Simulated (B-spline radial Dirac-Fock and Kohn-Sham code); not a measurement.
Form factor and incoherent scattering function of Po²⁶⁺

System: the Po²⁶⁺ ion in the configuration [Kr] 4d10 4f12.

Model: relativistic Hartree-Fock (Dirac-Fock) wave functions, averaged over the configuration. Program: an atomic code on a B-spline grid. f₀ is the Fourier transform of the spherical electron density, S the Waller-Hartree incoherent function, and s = sin θ/λ. The electron scattering factor follows from the Mott-Bethe formula f_e = 0.023934 Å⁻¹·(Z − f₀)/s².

| s (Å⁻¹) | f₀ | S | f_e (Å) |
| --- | --- | --- | --- |
| 0 | 58.000 | 0.000 | – |
| 0.05 | 57.891 | 0.079 | 249.954 |
| 0.1 | 57.567 | 0.313 | 63.264 |
| 0.15 | 57.033 | 0.697 | 28.685 |
| 0.2 | 56.298 | 1.222 | 16.575 |
| 0.25 | 55.374 | 1.874 | 10.962 |
| 0.3 | 54.277 | 2.639 | 7.904 |
| 0.35 | 53.022 | 3.501 | 6.052 |
| 0.4 | 51.630 | 4.442 | 4.842 |
| 0.45 | 50.122 | 5.447 | 4.004 |
| 0.5 | 48.518 | 6.498 | 3.397 |
| 0.6 | 45.109 | 8.680 | 2.586 |
| 0.7 | 41.572 | 10.889 | 2.072 |
| 0.8 | 38.055 | 13.053 | 1.718 |
| 0.9 | 34.683 | 15.132 | 1.457 |
| 1 | 31.548 | 17.105 | 1.255 |
| 1.1 | 28.709 | 18.969 | 1.094 |
| 1.2 | 26.197 | 20.731 | 0.961 |
| 1.4 | 22.153 | 23.989 | 0.755 |
| 1.6 | 19.258 | 26.955 | 0.605 |
| 1.8 | 17.220 | 29.670 | 0.493 |
| 2 | 15.738 | 32.143 | 0.408 |
| 2.5 | 13.091 | 37.247 | 0.272 |
| 3 | 10.837 | 40.966 | 0.195 |
| 3.5 | 8.834 | 43.706 | 0.147 |
| 4 | 7.266 | 45.823 | 0.115 |
| 5 | 5.441 | 48.931 | 0.075 |
| 6 | 4.572 | 51.094 | 0.053 |

f₀ starts at the number of electrons, 58, and has fallen to half at s ≈ 1.09 Å⁻¹. The sum of ⟨r²⟩ over the electrons is 5.905 bohr². For an ion f_e diverges as s goes to zero, because of the net charge.

Values without a named source are computed, but for edge energies of neutral atoms, which are taken from tables.
